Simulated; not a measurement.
Dispersion coefficients C6 (hartree bohr^6) between ground-configuration atoms and ions, from the Casimir-Polder integral (3/pi) of alpha_A(iw) alpha_B(iw). Method: non-relativistic Kohn-Sham, LDA (Slater exchange, Perdew-Wang correlation), spin-polarised, spherical densities, point nucleus; open shells are filled with parallel spins first; computed with a radial shooting solver on a logarithmic mesh with Libxc functionals. Response by self-consistent Sternheimer equations with the Hartree and adiabatic LDA kernel. For heavy and open-shell atoms this level of theory can miss by tens of per cent.

\begin{tabular}{lrrrrrrrrr}
C6 & K & Ca+ & Sc2+ & Ti3+ & V4+ & Cr5+ & Mn6+ & Fe7+ & Co8+ \\ \hline
K & 3308 &  &  &  &  &  &  &  &  \\
Ca+ & 1185 & 475.3 &  &  &  &  &  &  &  \\
Sc2+ & 125.5 & 61.92 & 14.68 &  &  &  &  &  &  \\
Ti3+ & 64.47 & 33.41 & 9.208 & 5.996 &  &  &  &  &  \\
V4+ & 41.73 & 22.02 & 6.489 & 4.311 & 3.139 &  &  &  &  \\
Cr5+ & 29.60 & 15.78 & 4.838 & 3.257 & 2.393 & 1.837 &  &  &  \\
Mn6+ & 22.09 & 11.85 & 3.738 & 2.541 & 1.880 & 1.451 & 1.151 &  &  \\
Fe7+ & 17.05 & 9.199 & 2.962 & 2.030 & 1.510 & 1.171 & 0.9323 & 0.7574 &  \\
Co8+ & 13.49 & 7.312 & 2.394 & 1.651 & 1.234 & 0.9603 & 0.7673 & 0.6252 & 0.5173 \\
\end{tabular}

Static polarisabilities (bohr^3): K ([Ar] 4s1) 259.9, Ca+ ([Ar] 4s1) 69.11, Sc2+ ([Ar] 3d1) 4.944, Ti3+ ([Ar] 3d1) 2.306, V4+ ([Ar] 3d1) 1.444, Cr5+ ([Ar] 3d1) 1.007, Mn6+ ([Ar] 3d1) 0.7426, Fe7+ ([Ar] 3d1) 0.5683, Co8+ ([Ar] 3d1) 0.4467. The combination rule 2 Ca Cb / ((alpha_b/alpha_a) Ca + (alpha_a/alpha_b) Cb) gives 6.130 for V4+-Sc2+, against 6.489 from the integral.

Run times: 9 timed runs behind this took 1.1 to 6.8 s of wall time each (median 1.1 s), on one thread (processor not recorded).
